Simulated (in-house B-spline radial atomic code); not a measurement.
Stripping protactinium of all its electrons. The total binding energy is the sum of the 91 successive ionisation energies. Configuration: [Rn] (5f5/2)2 (6d3/2)1 7s2. Method: Dirac-Hartree-Fock, average of the jj configuration, Fermi nucleus of rms radius 5.69952 fm. Calculated with an all-electron radial atomic-structure program (B-spline basis).

Dirac-Coulomb total energy: -27274.2757 hartree. First-order corrections (hartree): Breit 35.17, self-energy 32.32, vacuum polarisation -7.512, recoil 0.0371.

Question: What total binding energy follows, and how does it compare with the sum of NIST's ionisation energies?

Answer: 740538 eV from the corrected total, against 740489 ± 740 eV from NIST's table (measured, semi-empirical and theoretical entries, uncertainties added in quadrature). The difference, -49 eV, is within about twice the table's uncertainty, so it can't show the correlation energy.

Question: What share of the binding belongs to the last two electrons?

Answer: 34 % by NIST's values (254811.8 eV).

Timing: the calculation behind this took 1.9 s on one thread (processor not recorded).
